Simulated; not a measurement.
The numbers below are computed, except where a source is named.
The nobelium ion No0.2+, configuration [Xe] 4f14 5d10 5f14 6s(up 1, down 0.8) 6p6 7s2 (fractional occupations, a model configuration).

Level of theory: scalar-relativistic Kohn-Sham, PBE, spin-polarised, spherical densities, finite nucleus; Fermi nuclear charge, rms radius 5.9 fm (estimated from 0.836 A^(1/3) + 0.57 fm) (a radial shooting solver on a logarithmic mesh with Libxc functionals).

Energy parts (hartree):
total: -36541.1784
kinetic: 45155.5121
electron-nucleus: -94526.6121
Hartree: 13401.4028
exchange-correlation: -571.4812

Orbitals (lengths in bohr, moments of r in powers of bohr; r(max) is where P^2 peaks; r(90%) holds 90 % of the orbital's charge):
[
 {"orbital": "1s up", "occ.": "1", "eigenvalue (hartree)": "-5510.214", "r(max)": "0.006633", "<r>": "0.01161", "<r^4>": "1.106e-07", "r(90%)": "0.0218"},
 {"orbital": "1s down", "occ.": "1", "eigenvalue (hartree)": "-5510.213", "r(max)": "0.006633", "<r>": "0.01161", "<r^4>": "1.106e-07", "r(90%)": "0.0218"},
 {"orbital": "2s up", "occ.": "1", "eigenvalue (hartree)": "-1073.631", "r(max)": "0.04084", "<r>": "0.04870", "<r^4>": "0.00001432", "r(90%)": "0.0765"},
 {"orbital": "2s down", "occ.": "1", "eigenvalue (hartree)": "-1073.631", "r(max)": "0.04084", "<r>": "0.04870", "<r^4>": "0.00001432", "r(90%)": "0.0765"},
 {"orbital": "2p up", "occ.": "3", "eigenvalue (hartree)": "-854.7362", "r(max)": "0.03612", "<r>": "0.04691", "<r^4>": "0.00001473", "r(90%)": "0.0770"},
 {"orbital": "2p down", "occ.": "3", "eigenvalue (hartree)": "-854.7358", "r(max)": "0.03612", "<r>": "0.04691", "<r^4>": "0.00001473", "r(90%)": "0.0770"},
 {"orbital": "3s up", "occ.": "1", "eigenvalue (hartree)": "-279.6436", "r(max)": "0.1166", "<r>": "0.1261", "<r^4>": "0.0005037", "r(90%)": "0.186"},
 {"orbital": "3s down", "occ.": "1", "eigenvalue (hartree)": "-279.6432", "r(max)": "0.1166", "<r>": "0.1261", "<r^4>": "0.0005037", "r(90%)": "0.186"},
 {"orbital": "3p up", "occ.": "3", "eigenvalue (hartree)": "-220.2591", "r(max)": "0.1221", "<r>": "0.1329", "<r^4>": "0.0006587", "r(90%)": "0.199"},
 {"orbital": "3p down", "occ.": "3", "eigenvalue (hartree)": "-220.2587", "r(max)": "0.1221", "<r>": "0.1329", "<r^4>": "0.0006587", "r(90%)": "0.199"},
 {"orbital": "3d up", "occ.": "5", "eigenvalue (hartree)": "-176.7612", "r(max)": "0.1004", "<r>": "0.1216", "<r^4>": "0.0005177", "r(90%)": "0.188"},
 {"orbital": "3d down", "occ.": "5", "eigenvalue (hartree)": "-176.7608", "r(max)": "0.1004", "<r>": "0.1216", "<r^4>": "0.0005177", "r(90%)": "0.188"},
 {"orbital": "4s up", "occ.": "1", "eigenvalue (hartree)": "-75.28098", "r(max)": "0.2585", "<r>": "0.2703", "<r^4>": "0.009679", "r(90%)": "0.386"},
 {"orbital": "4s down", "occ.": "1", "eigenvalue (hartree)": "-75.28037", "r(max)": "0.2585", "<r>": "0.2703", "<r^4>": "0.009679", "r(90%)": "0.386"},
 {"orbital": "4p up", "occ.": "3", "eigenvalue (hartree)": "-55.97058", "r(max)": "0.2815", "<r>": "0.2959", "<r^4>": "0.01430", "r(90%)": "0.426"},
 {"orbital": "4p down", "occ.": "3", "eigenvalue (hartree)": "-55.96990", "r(max)": "0.2815", "<r>": "0.2959", "<r^4>": "0.01430", "r(90%)": "0.426"},
 {"orbital": "4d up", "occ.": "5", "eigenvalue (hartree)": "-39.39073", "r(max)": "0.2839", "<r>": "0.3056", "<r^4>": "0.01751", "r(90%)": "0.450"},
 {"orbital": "4d down", "occ.": "5", "eigenvalue (hartree)": "-39.38997", "r(max)": "0.2839", "<r>": "0.3056", "<r^4>": "0.01750", "r(90%)": "0.450"},
 {"orbital": "4f up", "occ.": "7", "eigenvalue (hartree)": "-22.84031", "r(max)": "0.2421", "<r>": "0.2945", "<r^4>": "0.01737", "r(90%)": "0.451"},
 {"orbital": "4f down", "occ.": "7", "eigenvalue (hartree)": "-22.83958", "r(max)": "0.2421", "<r>": "0.2945", "<r^4>": "0.01737", "r(90%)": "0.451"},
 {"orbital": "5s up", "occ.": "1", "eigenvalue (hartree)": "-17.43158", "r(max)": "0.5236", "<r>": "0.5457", "<r^4>": "0.1544", "r(90%)": "0.768"},
 {"orbital": "5s down", "occ.": "1", "eigenvalue (hartree)": "-17.43046", "r(max)": "0.5236", "<r>": "0.5456", "<r^4>": "0.1544", "r(90%)": "0.768"},
 {"orbital": "5p up", "occ.": "3", "eigenvalue (hartree)": "-11.20407", "r(max)": "0.5884", "<r>": "0.6212", "<r^4>": "0.2665", "r(90%)": "0.882"},
 {"orbital": "5p down", "occ.": "3", "eigenvalue (hartree)": "-11.20284", "r(max)": "0.5884", "<r>": "0.6212", "<r^4>": "0.2664", "r(90%)": "0.882"},
 {"orbital": "5d up", "occ.": "5", "eigenvalue (hartree)": "-5.47727", "r(max)": "0.6544", "<r>": "0.7161", "<r^4>": "0.5095", "r(90%)": "1.04"},
 {"orbital": "5d down", "occ.": "5", "eigenvalue (hartree)": "-5.47519", "r(max)": "0.6544", "<r>": "0.7159", "<r^4>": "0.5091", "r(90%)": "1.04"},
 {"orbital": "5f up", "occ.": "7", "eigenvalue (hartree)": "-0.30280", "r(max)": "0.7845", "<r>": "1.051", "<r^4>": "4.601", "r(90%)": "1.69"},
 {"orbital": "5f down", "occ.": "7", "eigenvalue (hartree)": "-0.29899", "r(max)": "0.7841", "<r>": "1.051", "<r^4>": "4.634", "r(90%)": "1.69"},
 {"orbital": "6s up", "occ.": "1", "eigenvalue (hartree)": "-2.42834", "r(max)": "1.096", "<r>": "1.204", "<r^4>": "3.823", "r(90%)": "1.72"},
 {"orbital": "6s down", "occ.": "0.8", "eigenvalue (hartree)": "-2.42253", "r(max)": "1.096", "<r>": "1.205", "<r^4>": "3.829", "r(90%)": "1.72"},
 {"orbital": "6p up", "occ.": "3", "eigenvalue (hartree)": "-1.02429", "r(max)": "1.349", "<r>": "1.557", "<r^4>": "11.69", "r(90%)": "2.27"},
 {"orbital": "6p down", "occ.": "3", "eigenvalue (hartree)": "-1.01992", "r(max)": "1.350", "<r>": "1.558", "<r^4>": "11.76", "r(90%)": "2.27"},
 {"orbital": "7s up", "occ.": "1", "eigenvalue (hartree)": "-0.19957", "r(max)": "3.039", "<r>": "3.625", "<r^4>": "357.6", "r(90%)": "5.37"},
 {"orbital": "7s down", "occ.": "1", "eigenvalue (hartree)": "-0.19932", "r(max)": "3.041", "<r>": "3.628", "<r^4>": "358.7", "r(90%)": "5.38"}
]

The highest occupied level is 7s down at -5.424 eV. The density falls to 0.001 e/bohr^3 at r = 4.87 bohr. Spin moment in Bohr magnetons: 0.2. Summed over all electrons, <r^2> = 81.28 bohr^2, which gives a Langevin (diamagnetic) susceptibility term of -64.4 x 10^-6 cm^3/mol. The electron density at the nucleus is 1.636e+07 e/bohr^3 (large components only).

Time and hardware: the calculation behind this took 0.37 s on one thread (processor not recorded).
